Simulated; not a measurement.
Results of a calculation; reference values are marked as such.
Neutral copernicium, configuration [Rn] 5f14 6d10 7s2 (a chosen configuration; the ground configuration is not known). Code: a radial shooting solver on a logarithmic mesh with Libxc functionals. Model: Dirac Kohn-Sham, PBE, spin-unpolarised, spherical densities, finite nucleus; Fermi nuclear charge, rms radius 6.07 fm (estimated from 0.836 A^(1/3) + 0.57 fm). Some entries of the table are withheld. Estimate them.

| orbital | occ. | eigenvalue (eV) | <1/r> (bohr^-1) |
|---|---|---|---|
| 1s1/2 | 2 | -191334.8 | 185.8 |
| 2s1/2 | 2 | -38862.67 | 49.81 |
| 2p1/2 | 2 | -37902.27 | 50.57 |
| 2p3/2 | 4 | -27061.68 | 28.75 |
| 3s1/2 | 2 | -10401.66 | 17.44 |
| 3p1/2 | 2 | -9921.243 | 17.52 |
| 3p3/2 | 4 | -7301.993 | 11.72 |
| 3d3/2 | 4 | -6537.998 | 11.62 |
| 3d5/2 | 6 | -6090.332 | 10.76 |
| 4s1/2 | 2 | -2962.770 | 7.409 |
| 4p1/2 | 2 | -2725.714 | 7.347 |
| 4p3/2 | 4 | -1980.188 | 5.376 |
| 4d3/2 | 4 | -1608.947 | 5.208 |
| 4d5/2 | 6 | -1488.501 | 4.900 |
| 4f5/2 | 6 | (1) | 4.686 |
| 4f7/2 | 8 | (2) | 4.572 |
| 5s1/2 | 2 | -762.5407 | 3.418 |
| 5p1/2 | 2 | -656.3185 | 3.320 |
| 5p3/2 | 4 | -443.3722 | 2.556 |
| 5d3/2 | 4 | -288.0240 | 2.353 |
| 5d5/2 | 6 | -257.8738 | 2.226 |
| 6s1/2 | 2 | -134.4054 | 1.514 |
| 6p1/2 | 2 | -96.2685 | 1.402 |
| 5f5/2 | 6 | (3) | 1.851 |
| 5f7/2 | 8 | (4) | 1.802 |
| 6p3/2 | 4 | -52.4716 | 1.068 |
| 6d3/2 | 4 | -10.1537 | 0.7849 |
| 7s1/2 | 2 | -9.3245 | 0.5228 |
| 6d5/2 | 6 | -6.9807 | 0.7155 |
| 7p1/2 | 0 | -2.7093 | 0.3856 |

Answer. 
(1) 4f5/2 eigenvalue (eV): -1001.313
(2) 4f7/2 eigenvalue (eV): -965.9063
(3) 5f5/2 eigenvalue (eV): -75.1005
(4) 5f7/2 eigenvalue (eV): -68.7861

Cost: the run behind this took 0.25 s of wall time on one thread (processor not recorded).
